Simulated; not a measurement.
Cost and result for the atomization energy of `[SeH][SiH]1CO1` (8 atoms, 8 bonds).

Charge 0, multiplicity 1. Correlated methods include outer-core shells of Se, which these sets cover unevenly. Scalar relativity is left out up to krypton. The geometry is a stationary point of PBE0-D4/def2-TZVP. It is one conformer, not always the lowest. Program: an electronic-structure code. All runs use 4 threads of an Arm Neoverse V2 on a shared host. Times are those of one run each, without the atoms' runs, and a repeat can differ threefold. Electronic energies, without spin–orbit coupling; frozen cores. CCSD(T)/CBS adds CCSD(T) − MP2 in def2-TZVPP to the MP2 limit, and its time is that of the two runs behind it. T1 = 0.012. With those shells the extrapolation isn't a true limit.

CCSD(T)/CBS is a level of theory with its own doubt, some kJ/mol a heavy atom from the limit and from the frozen cores, so smaller differences don't rank the functionals.

| level | functions | wall time |
| --- | --- | --- |
| LDA (SPW92)/def2-TZVPP | 208 | 0.85 s |
| revPBE-D4/def2-TZVPP | 208 | 1.4 s |
| BLYP-D4/def2-TZVPP | 208 | 1.4 s |
| CAM-B3LYP-D4/def2-TZVPP | 208 | 2.6 s |
| CCSD(T)/def2-SVP | 98 | 3.2 s |
| B2PLYP/def2-TZVPP | 208 | 3.7 s |
| PBE-QIDH/def2-TZVPP | 208 | 3.7 s |
| ωB97X-V/def2-TZVPP | 208 | 6 s |
| B97M-V/def2-TZVPP | 208 | 7 s |
| ωB97M-V/def2-TZVPP (with forces) | 208 | 8 s |
| MP2/def2-QZVPP | 393 | 13 s |
| CCSD(T)/def2-TZVPP | 208 | 71 s |
| CCSD(T)/CBS(def2) | – | 84 s |

(1) What atomization energy does each give, and how far from CCSD(T)/CBS? (Best estimate.)

Results:

(1) Computed: 
| level | atomization (kJ/mol) | difference from CCSD(T)/CBS | per bond |
| --- | --- | --- | --- |
| LDA (SPW92)/def2-TZVPP | 3177.5 | 432.0 | 54.0 |
| revPBE-D4/def2-TZVPP | 2719.7 | -25.8 | -3.2 |
| BLYP-D4/def2-TZVPP | 2726.5 | -19.0 | -2.4 |
| CAM-B3LYP-D4/def2-TZVPP | 2728.8 | -16.7 | -2.1 |
| CCSD(T)/def2-SVP | 2513.4 | -232.1 | -29.0 |
| B2PLYP/def2-TZVPP | 2694.0 | -51.5 | -6.4 |
| PBE-QIDH/def2-TZVPP | 2708.0 | -37.5 | -4.7 |
| ωB97X-V/def2-TZVPP | 2749.4 | 3.9 | 0.5 |
| B97M-V/def2-TZVPP | 2744.7 | -0.8 | -0.1 |
| ωB97M-V/def2-TZVPP (with forces) | 2735.8 | -9.7 | -1.2 |
| MP2/def2-QZVPP | 2764.4 | 18.9 | 2.4 |
| CCSD(T)/def2-TZVPP | 2655.2 | -90.3 | -11.3 |
| CCSD(T)/CBS(def2) | 2745.5 | 0.0 | 0.0 |

From PBE to PBE0 (25 % exact exchange), in def2-TZVPP and without D4, the atomization energy moves by −62.6 kJ/mol: exact exchange takes away binding that semilocal exchange gives to molecules. Leaving LDA and LC-ωPBE aside and taking each functional with its dispersion term where it has one, the values, not all of them listed here, spread over 172.0 kJ/mol, from BHLYP-D4 to PBE-D4. LDA lies +400.5 kJ/mol from PBE without D4, its usual overbinding. At CCSD(T), def2-SVP lies −232.1 kJ/mol from the extrapolated value and def2-TZVPP −90.4 kJ/mol: correlation converges slowly with the basis, and small sets miss more of it in the bonded molecule than in its fragments.

For some Ge, Se and Sn compounds the MP2-based and the directly extrapolated limit differ by 10 to 25 kJ/mol.
